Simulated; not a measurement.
A set of 12 reactions (isomerisation), with CCSD(T)/CBS values in kJ/mol:

| reaction | ΔE |
| --- | --- |
| `C[Si@@H]1[SiH2][Si@@H]1Cl` → `[SiH3]C1(Cl)[SiH2][SiH2]1` | 215.5 |
| `OC1([SiH2]F)BC1` → `BC(=C)O[SiH2]F` | -182.3 |
| `[CH3][SnH]([AlH2])[SiH3]` → `C[SiH2][AlH][SnH3]` | 14.3 |
| `C=C(C)[SeH]` → `CC(C)=[Se]` | -17.9 |
| `C[C@H]1CC[C@@H](C)CC1` → `CC1(C)CCCCC1` | -3.8 |
| `C#CC(N)C=C` → `Cn1cccc1` | -209.7 |
| `OC1[SiH2][Si]1(F)F` → `O=C([SiH3])[SiH](F)F` | -81.3 |
| `C=C(Cl)BOC` → `C=CB(Cl)CO` | -1.1 |
| `B/C=C(/O)F` → `CC1(F)BO1` | -65.8 |
| `BB(Cl)N[SiH3]` → `B[SiH](Cl)BN` | 39.6 |
| `N=C(O)[SiH2][SiH3]` → `N[SiH2]C1O[SiH2]1` | -76.9 |
| `CO[Si](N)(F)F` → `NC(F)(F)O[SiH3]` | 488.9 |

Gas-phase electronic energies from the program, PBE0-D4/def2-TZVP geometries. CCSD(T)/CBS is the MP2 limit (def2-TZVPP, def2-QZVPP) plus CCSD(T) − MP2 in def2-TZVPP, frozen cores. Functionals use def2-TZVPP. B3LYP here is the variant with VWN-RPA as its local correlation; programs differ in this. def2 core potentials past Kr. For Se, Sn outer-core shells are correlated without core-valence functions, which leaves a few kJ/mol of doubt a bond. Scalar relativity is left out up to krypton. Each species was taken in one conformer, which may not be the lowest. Close contacts that the SMILES don't draw, and that count in the energies: H···Si 1.61 Å in `[SiH3]C1(Cl)[SiH2][SiH2]1`.

(1) Give the mean, mean absolute and largest difference (level minus CCSD(T)/CBS, kJ/mol) for: PBE-D4, r2SCAN-D4, PBE0-D4, B3LYP-D4, ωB97X-V, B3LYP, HF/def2-TZVPP, SCS-MP2/def2-TZVPP, CCSD/def2-TZVPP, CCSD(T)/def2-TZVPP, MP2/def2-QZVPP, SCS-MP2/def2-QZVPP, MP2/CBS(def2), CCSD/CBS(def2). (An estimate is asked.)

The largest T1 diagnostic in the set is 0.016, for `CC(C)=[Se]` (customary mark 0.02).

CCSD(T)/CBS is a level of theory with its own doubt, and the functionals carry their triple-zeta basis error, so these figures describe this set and don't rank the functionals.

Results:

(1) Computed: 
| level | mean | mean absolute | largest |
| --- | --- | --- | --- |
| PBE-D4 | -1.3 | 18.0 | -48.1 |
| r2SCAN-D4 | -0.5 | 12.3 | -36.1 |
| PBE0-D4 | -0.6 | 16.9 | -43.3 |
| B3LYP-D4 | -1.1 | 8.7 | -17.8 |
| ωB97X-V | -2.4 | 10.1 | -35.1 |
| B3LYP | 0.3 | 10.1 | -19.5 |
| HF/def2-TZVPP | 2.1 | 18.8 | -46.6 |
| SCS-MP2/def2-TZVPP | -1.9 | 5.5 | -17.4 |
| CCSD/def2-TZVPP | -0.2 | 4.8 | -9.7 |
| CCSD(T)/def2-TZVPP | -1.4 | 4.5 | -14.9 |
| MP2/def2-QZVPP | -1.1 | 7.4 | -22.5 |
| SCS-MP2/def2-QZVPP | -0.9 | 5.8 | -14.3 |
| MP2/CBS(def2) | -0.5 | 8.6 | -22.2 |
| CCSD/CBS(def2) | 1.2 | 2.4 | 5.5 |

Wall-clock times of runs on species here (9 to 24 atoms): PBE-D4/def2-TZVPP single point (24 runs), 1.1 to 18 s each on 2 to 5 threads, plus one NVIDIA H100 GPU for 2 of the runs; r2SCAN-D4/def2-TZVPP single point (24 runs), 1.8 to 20 s each on 2 to 5 threads, plus one NVIDIA H100 GPU for 2 of the runs; MP2/def2-QZVPP single point (24 runs), 9.5 to 68 s each on 2 to 5 threads, plus one NVIDIA H100 GPU for 2 of the runs; PBE0-D4/def2-TZVP vibrational analysis (7 runs), 2.5 to 10 min each on 2 to 4 threads. They ran on various AMD EPYC, Arm Neoverse and Intel Xeon processors (where recorded). Some hosts and some GPUs were shared, and the program was a development build.
